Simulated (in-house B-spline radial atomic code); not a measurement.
**Po: [Xe] (4f5/2)6 (4f7/2)7 5d10 6s2 (6p1/2)1 (6p3/2)3 8s1 (an excited or competing configuration)**

Level of theory: Dirac-Hartree-Fock, average of the jj configuration, Fermi nucleus of rms radius 5.5628 fm; calculated with a radial B-spline atomic code at the basis-set limit.

Effective charges: Z_r = [3n² - l(l+1)]/(2<r>) from the radius, Z_e = n√(-2ε) from the energy, and Slater's rules. Values are occupation-weighted means over j. An effective charge above Z reflects the relativistic contraction of the inner shells.

| shell | electrons | ε (eV) | <r> (bohr) | Z_r | Z_e | Slater |
| --- | --- | --- | --- | --- | --- | --- |
| 1s | 2 | -93766 | 0.01554 | 96.53 | 83.02 | 83.70 |
| 2s | 2 | -17102 | 0.06465 | 92.81 | 70.91 | 79.85 |
| 2p | 6 | -14770 | 0.05908 | 84.64 | 65.90 | 79.85 |
| 3s | 2 | -4250.3 | 0.1679 | 80.42 | 53.02 | 72.75 |
| 3p | 6 | -3566 | 0.1697 | 73.66 | 48.57 | 72.75 |
| 3d | 10 | -2806.4 | 0.1552 | 67.65 | 43.09 | 62.85 |
| 4s | 2 | -1050.7 | 0.3688 | 65.08 | 35.15 | 56.25 |
| 4p | 6 | -819.09 | 0.3914 | 58.77 | 31.04 | 56.25 |
| 4d | 10 | -532.77 | 0.4109 | 51.10 | 25.03 | 44.85 |
| 4f | 13 | -229.1 | 0.4218 | 42.67 | 16.41 | 33.80 |
| 5s | 2 | -215.58 | 0.8069 | 46.47 | 19.90 | 27.20 |
| 5p | 6 | -144.94 | 0.9063 | 40.27 | 16.32 | 27.20 |
| 5d | 10 | -56.485 | 1.125 | 30.66 | 10.19 | 13.85 |
| 6s | 2 | -30.993 | 1.989 | 27.15 | 9.06 | 7.95 |
| 6p | 4 | -16.083 | 2.514 | 21.08 | 6.52 | 7.95 |
| 8s | 1 | -1.444 | 14.34 | 6.69 | 2.61 | 1.00 |

The least bound orbital is 8s1/2 at -1.444 eV, and it is also the most diffuse (<r> = 14.34 bohr). The part-filled 4f shell lies below the filled 6s shell in orbital energy.

For the 1s electron the small component carries 10.3 % of the norm, the zero-frequency Breit interaction raises the level by 373 eV, self-energy by 244.5 eV, and vacuum polarisation lowers it by 53.78 eV.

Run time: the run behind this took 3.5 s on one thread (processor not recorded).
